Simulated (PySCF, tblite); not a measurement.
Isomers of C6H13NSi2. Computed values, GFN2-xTB/tblite, gas phase, harmonic and unscaled. Errors from tens to a few hundred cm⁻¹ against measured bands are possible. Modes of hydrogen on silicon can be 10 to 20 % off. One conformer each.

Electronic energies: PBE0/pcSseg-1 single points on the GFN2-xTB geometries (PySCF, gas phase).

| SMILES | electronic energy, lowest = 0 (kcal/mol) |
| --- | --- |
| C=NC[C@@H]1C[SiH2]C=C1[SiH3] | 28.4 |
| N#CC[SiH2]C[SiH2]C1CC1 | 10.9 |
| CC[Si@@H]1C[SiH2][C@H]1CC#N | 0.0 |

How do GFN2-xTB zero-point energies change the relative energies?

| SMILES | ZPE (kcal/mol) | of it from modes above 1550 cm⁻¹ | electronic (kcal/mol) | with ZPE, lowest = 0 (kcal/mol) | lowest mode (cm⁻¹) | rings |
| --- | --- | --- | --- | --- | --- | --- |
| CC[Si@@H]1C[SiH2][C@H]1CC#N | 106.4 | 55.8 | 0.0 | 0.0 | 28 | 1 |
| N#CC[SiH2]C[SiH2]C1CC1 | 104.2 | 55.1 | 10.9 | 8.7 | 19 | 1 |
| C=NC[C@@H]1C[SiH2]C=C1[SiH3] | 103.7 | 54.6 | 28.4 | 25.8 | 44 | 1 |

The zero-point energies span 2.7 kcal/mol, from `C=NC[C@@H]1C[SiH2]C=C1[SiH3]` to `CC[Si@@H]1C[SiH2][C@H]1CC#N`. The order is unchanged.

And how do the electronic energies of GFN2-xTB itself compare?

`CC[Si@@H]1C[SiH2][C@H]1CC#N` 12.0; `N#CC[SiH2]C[SiH2]C1CC1` 9.5; `C=NC[C@@H]1C[SiH2]C=C1[SiH3]` 0.0 kcal/mol, lowest = 0. Against the energies above, taken from the same isomer `CC[Si@@H]1C[SiH2][C@H]1CC#N`, the largest difference is 40.4 kcal/mol.

Wall times with 22 atoms in the input: PBE0/pcSseg-1 NMR shielding in PySCF (3 runs), 38 to 97 s each. They ran on one thread of various AMD EPYC, Arm Neoverse and Intel Xeon processors. The hosts were shared, so the times are rough.
